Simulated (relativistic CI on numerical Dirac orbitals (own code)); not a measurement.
# What each ingredient does to the levels of Cm XXVII

Base calculation: Dirac-Coulomb-Breit CI, orbitals from a KLI potential per configuration, model QED, unscaled Slater integrals.

Configurations in the expansion (outside the closed core [Kr] 4d10 4f14): 5s²5p⁶5d², 5s²5p⁶5d5f, 5s²5p⁵5d³, 5s²5p⁶5d6s, 5s²5p⁶5d5g, 5s5p⁶5d³, 5s²5p⁵5d²5f, 5s²5p⁶5d6p, 5s²5p⁶5f6s, 5s²5p⁵5d²5g, 5s5p⁶5d²5f, 5s²5p⁶6s6p, 5s²5p⁶5d6d, 5s²5p⁵5d²6s, 5s²5p⁶5f5g, 5s5p⁶5d²5g, 5s²5p⁶5d6f, 5s²5p⁶5d7s, 5s²5p⁵5d²6p, 5s²5p⁶5g6p, 5s²5p⁶5d7p, 5s²5p⁶5f², 5s²5p⁵5f³, 5s²5p⁶6s², 5s²5p⁵5f6s², 5s²5p⁶5g², 5s²5p⁵5f5g², 5p⁶5d⁴, 5p⁵5d⁵, 5p⁵5d⁴5f, 5s²5p⁶5f6p, 5s²5p⁵5f²6p, 5s²5p⁶6p², 5s²5p⁵5f6p², 5s²5p⁶5g6s, 5s²5p⁵5f5g6s. Double excitations out of closed p, d and f shells are left out; levels of such configurations are missing from the list, as are those of other unlisted configurations, and high levels can miss mixing partners. These lack a partner that the ground configuration has and come out too high: 5s²5p⁵5d²5g, 5s5p⁶5d²5f, 5s²5p⁵5d²6s, 5s5p⁶5d²5g, 5s²5p⁵5d²6p.

Variants: (1) Breit term removed; (2) only the first configuration. Shifts of the energy above 5s²5p⁶5d² ³F2, in cm⁻¹, for the lowest level and the first level of each name with at least 55 % of one term (blank where a level changes its place among those of its configuration and J or its character, or is not in the variant):

```
         Level     Base   Δ(1)   Δ(2)
 5s²5p⁶5d² ³F2        0      0      0
 5s²5p⁶5d² ³P0    43907    -21   +977
 5s²5p⁶5d² ³F3   111584  +1949   -183
 5s²5p⁶5d² ³P1   138411  +1842  +1279
 5s²5p⁶5d² ¹G4   138642  +2130  +1318
 5s²5p⁶5d² ³F4   239960  +3913   +617
 5s²5p⁶5d² ¹S0   306735  +3678  -1639
5s²5p⁵5d³ ⁵D°0   926946  +1763       
5s²5p⁵5d³ ³I°7  1158256  +6343
```

At this charge energies of transitions that change n are usually good to better than 1 %, and those within a shell (Δn = 0) to a few per cent. Terms inside the open d or f shell come out 10 to 20 % too wide with unscaled integrals.

Ionisation energy from the two ground configurations alone: base 723.194 eV; Breit term removed 723.721 eV. The NIST ASD value (theoretical) is 723 eV.

LS names give the leading component of a level, which can be under half, so a name can repeat, a term be missing and a line seem to break the LS rules.

Run times: 3 timed runs behind this took 0.09 to 8.3 s of wall time each, on one thread of AMD EPYC 9R45 (Zen 5). The hosts were shared with other jobs, which can slow a run.
